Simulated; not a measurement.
The structure below was handed to an optimiser as a first guess. Al2H4O5 (intended: SMILES [OH][Al]([OH])[O][Al]([OH])[OH]), positions of Al2 and O7 exchanged.

```xyz
11

O     -3.1093     0.2857    -0.2930
Al     1.5895     2.2485    -0.3716
O     -1.4674    -2.3449    -0.6920
O     -0.2222     0.0561     0.8925
Al     1.3770     0.4648     0.0642
O      2.8655    -0.4174     0.6454
O     -1.4547    -0.5292    -0.3504
H     -3.0010     1.2426    -0.5282
H     -1.3899    -2.7958     0.1923
H      3.3136    -0.9481    -0.0545
H      1.4989     2.7378     0.4952
```
Charge 0, spin multiplicity 1.

**Question.** Where does a relaxation with PBE0/def2-TZVP, restricted take it?

**Answer.** After 44 energy evaluations the energy has fallen by 1701.1 kJ/mol and it rearranges. Against the start: Newly counted as bonds: O1–O7 (1.85 → 1.42 Å), Al2–O4 (3.11 → 1.73 Å), O3–O7 (1.85 → 1.40 Å), Al5–O7 (3.03 → 2.11 Å). The end point (C1): minimum.

Final geometry:
```xyz
11

O     -2.0039    -0.4917     0.3328
Al     1.3284     2.4954     0.1066
O     -0.9176    -1.6642    -1.3102
O      0.4144     1.5052     1.1982
Al     0.7602     0.2057     0.1122
O      1.0057    -1.4898     0.3747
O     -1.0731    -0.4002    -0.7326
H     -2.8356    -0.3141    -0.1316
H     -0.1852    -2.0182    -0.7346
H      1.8553    -1.8805     0.5696
H      1.6514     4.0526     0.2148
```

Another start of this set ends 1113.7 kJ/mol lower at this level (the intended structure, SMILES [OH][Al]([OH])[O][Al]([OH])[OH]; Cs). Bonds are judged by distance (1.2 times the sum of covalent radii, 1.32 for bridging hydrogen, 1.5 where pieces are held stiffly; atoms across a flat four-ring of two O, N, S or halogen bridges, and doubly bridged s-block atoms, are not joined).
